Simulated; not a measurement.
Reaction (redistribution): `C[O][Ge]([F])([SH])[Cl]` + `[CH3][In]([F])[SeH]` → `C[O][Ge]([CH3])([F])[SH]` + `[F][In]([Cl])[SeH]`

Program: an electronic-structure code. Geometries: PBE0-D4/def2-TZVP. ΔE: electronic, gas phase. CCSD(T)/CBS adds triple-zeta CCSD(T) − MP2 to the extrapolated MP2 energy (def2 sets, frozen cores). Functionals use def2-TZVPP. B3LYP here is the variant with VWN-RPA as its local correlation; programs differ in this. def2 core potentials past Kr. For Ge, In, Se outer-core shells are correlated without core-valence functions, which leaves a few kJ/mol of doubt a bond. Scalar relativity is left out up to krypton. Each species was taken in one conformer, which may not be the lowest.

| level | ΔE (kcal/mol) |
| --- | --- |
| r2SCAN-D4 | -10.9 |
| ωB97X-V | -11.4 |
| ωB97M-V | -11.0 |
| r2SCAN | -10.8 |
| B3LYP | -11.0 |
| MP2/def2-TZVPP | -9.9 |
| CCSD(T)/def2-TZVPP | -10.6 |
| CCSD/CBS(def2) | -12.1 |

Task: What does CCSD(T)/CBS give? (Best estimate.)

Result: the program gave: -11.7 kcal/mol. The listed levels differ from it by 0.8, 0.3, 0.7, 0.9, 0.7, 1.8, 1.1, -0.4 kcal/mol.

Largest T1 diagnostic among the species: 0.013.

From PBE to PBE0 (25 % exact exchange), in def2-TZVPP and without D4, ΔE moves by −0.9 kcal/mol. In def2-TZVPP, CCSD(T) changes the Hartree–Fock value by +3.3 kcal/mol (the triples alone add +0.4 kcal/mol) and MP2 changes it by +4.0 kcal/mol.

CCSD(T)/CBS has its own doubt, a few kJ/mol and more with outer-core shells, so smaller differences from it don't rank the levels.

Wall times of runs on species here (5 to 13 atoms): PBE0-D4/def2-TZVPP single point (4 runs), 2.1 to 13 s each on 2 to 4 threads, plus one NVIDIA H100 GPU for 2 of the runs; PBE0-D4/def2-TZVP vibrational analysis (2 runs), 61 s to 1.9 min each on 4 threads. The processor was AMD EPYC 7R13 (where recorded). Some hosts and some GPUs were shared, and the program was a development build.
